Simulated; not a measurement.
## One arrangement of a pair

The pair of Cl⁻ (SMILES [Cl-], atom 1) and C$_{2}$H$_{6}$O (SMILES COC, atoms 2–10), both closed shells, in one local arrangement (a lower one may exist), relaxed at PBE0-D4/def2-TZVPD:

Cl1  (-0.114, -0.039, -3.119)
C2  (1.084, 0.453, 0.333)
O3  (0.271, -0.504, 0.971)
C4  (-1.027, -0.508, 0.422)
H5  (1.052, 0.340, -0.760)
H6  (2.103, 0.312, 0.702)
H7  (0.757, 1.476, 0.583)
H8  (-0.998, -0.593, -0.672)
H9  (-1.562, -1.356, 0.858)
H10  (-1.565, 0.419, 0.682)
(Å)

Program: an electronic-structure code. Basis: def2-TZVPPD, with def2-QZVPPD for the basis limit. Cores are frozen in the correlated methods. B3LYP uses VWN-RPA correlation. Extrapolation: Hartree–Fock as exp(−7.88 √X), correlation as X^−2.97. Interaction energies count from these two fragments, frozen as in the pair, with the counterpoise correction; negative means bound.

(1) What is the interaction energy by CCSD(T) at an estimated basis limit (MP2 extrapolated from triple and quadruple zeta, plus CCSD(T) − MP2 in triple zeta)? (Judge from chemistry; the value comes from the calculation.)

No T1 diagnostic of these runs exceeds 0.011.

Answers

(1) The calculation gives: -8.34 kcal/mol. Hartree–Fock alone gives -4.98 kcal/mol at the basis limit. It counts from the two fragments frozen as in the pair.

The same quantity by other methods in triple zeta, and each one's difference from that estimate:
```csv
method,E_int (kcal/mol),difference
PBE-D4,-8.93,-0.59
revPBE-D4,-8.95,-0.61
BLYP-D4,-8.38,-0.03
r2SCAN-D4,-8.29,0.06
B97M-V,-8.12,0.23
PBE0-D4,-8.78,-0.43
B3LYP-D4,-8.49,-0.14
HSE06-D4,-8.75,-0.41
wB97X-V,-8.19,0.16
wB97M-V,-8.24,0.11
B2PLYP,-7.02,1.33
HF,-4.93,3.41
MP2,-7.73,0.61
CCSD,-7.24,1.10
CCSD(T),-7.65,0.70
```
Differences are method less estimate.

Basis-set superposition shift (counterpoise-corrected less uncorrected): CCSD(T) 0.98; MP2 0.90; HF 0.07; PBE0-D4 0.10; wB97M-V 0.10 kcal/mol.

For scale, one of the runs: CCSD(T)/def2-TZVPPD, 267 basis functions, launched by `dft run in.yaml --threads 4 --pin off --events-out ev --progress --plain --max-ram 9574MiB`. Hardware: 4 CPU threads of an AMD EPYC 7R43, shared host. Wall time 3.7 min; peak host memory 6.8 GiB.
